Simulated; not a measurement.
Consider the formal exchange of groups at the In–O bond: `C[O][In]([CH3])[O]C` + `CCC` → `C[O][In]([CH3])[CH](C)C` + CH₃OH.

Program: an electronic-structure code. Geometries: PBE0-D4/def2-TZVP. ΔE: electronic, gas phase. CCSD(T)/CBS adds triple-zeta CCSD(T) − MP2 to the extrapolated MP2 energy (def2 sets, frozen cores). This one scheme is used for every species. Functionals use def2-TZVPP. B3LYP here is the variant with VWN-RPA as its local correlation; programs differ in this. HSE06 is defined as in plane-wave codes. def2 core potentials past Kr. For In outer-core shells are correlated without core-valence functions, which leaves a few kJ/mol of doubt a bond. Each species was taken in one conformer, which may not be the lowest.

```
             level  ΔE (kJ/mol)  difference from CCSD(T)/CBS
            PBE-D4         55.5                         -2.2
         revPBE-D4         56.1                         -1.6
         r2SCAN-D4         61.4                          3.7
            B97M-V         69.3                         11.6
           PBE0-D4         55.1                         -2.6
          B3LYP-D4         62.9                          5.2
        r2SCAN0-D4         59.2                          1.5
          HSE06-D4         54.9                         -2.8
          BHLYP-D4         65.6                          7.9
      CAM-B3LYP-D4         67.2                          9.5
           ωB97X-V         64.6                          6.9
           ωB97M-V         59.1                          1.4
            B2PLYP         66.3                          8.6
          PBE-QIDH         57.7                          0.0
               PBE         59.3                          1.6
              BLYP         70.8                         13.1
            r2SCAN         62.7                          5.0
              PBE0         58.6                          0.9
             B3LYP         69.0                         11.3
           r2SCANh         61.7                          4.0
           r2SCAN0         60.8                          3.1
             HSE06         58.3                          0.6
             BHLYP         71.8                         14.1
         CAM-B3LYP         71.0                         13.3
           LC-ωPBE         66.3                          8.6
RPA@PBE/def2-TZVPP         55.1                         -2.6
       HF/def2-SVP         84.2                         26.5
      MP2/def2-SVP         70.7                         13.0
     CCSD/def2-SVP         71.0                         13.3
     HF/def2-TZVPP         83.2                         25.5
    MP2/def2-TZVPP         51.8                         -5.9
SCS-MP2/def2-TZVPP         58.9                          1.2
   CCSD/def2-TZVPP         58.3                          0.6
CCSD(T)/def2-TZVPP         56.2                         -1.5
     HF/def2-QZVPP         84.2                         26.5
    MP2/def2-QZVPP         53.0                         -4.7
SCS-MP2/def2-QZVPP         60.2                          2.5
      HF/CBS(def2)         84.3                         26.6
     MP2/CBS(def2)         53.2                         -4.5
    CCSD/CBS(def2)         59.8                          2.1
       CCSD(T)/CBS         57.7                            0
```

Largest T1 diagnostic among the species: 0.015.

At CCSD(T), def2-SVP lies +11.4 kJ/mol from the extrapolated value and def2-TZVPP −1.5 kJ/mol. The D4 term adds −6.1 kJ/mol with B3LYP and −3.5 kJ/mol with PBE0; it sums over pairs of atoms, weighted by their polarisabilities, and B3LYP, whose exchange is more repulsive, gets the larger term. In def2-TZVPP, CCSD(T) changes the Hartree–Fock value by −27.0 kJ/mol (the triples alone add −2.1 kJ/mol) and MP2 changes it by −31.4 kJ/mol.

CCSD(T)/CBS has its own doubt, a few kJ/mol and more with outer-core shells, so smaller differences from it don't rank the levels.

Wall-clock times of runs on species here (6 to 20 atoms): PBE0-D4/def2-TZVPP single point (4 runs), 1.2 to 4.5 s each on 2 threads, plus one NVIDIA H100 GPU for 2 of the runs; BHLYP-D4/def2-TZVPP single point (4 runs), 1.3 to 6.5 s each on 2 threads, plus one NVIDIA H100 GPU for 2 of the runs; CCSD(T)/def2-SVP single point (4 runs), 0.55 to 11 s each on 2 threads, plus one NVIDIA H100 GPU for 2 of the runs; wB97X-V/def2-TZVPP single point (4 runs), 4 to 17 s each on 2 threads, plus one NVIDIA H100 GPU for 2 of the runs; MP2/def2-QZVPP single point (3 runs), 11 to 27 s each on 2 threads, plus one NVIDIA H100 GPU for 2 of the runs; PBE0-D4/def2-TZVP vibrational analysis (3 runs), 29 s to 5.5 min each on 2 threads, plus one NVIDIA H100 GPU for one of the runs. The processor was AMD EPYC 7R13 (where recorded). Some hosts and some GPUs were shared, so the times are rough. The program was a development build.
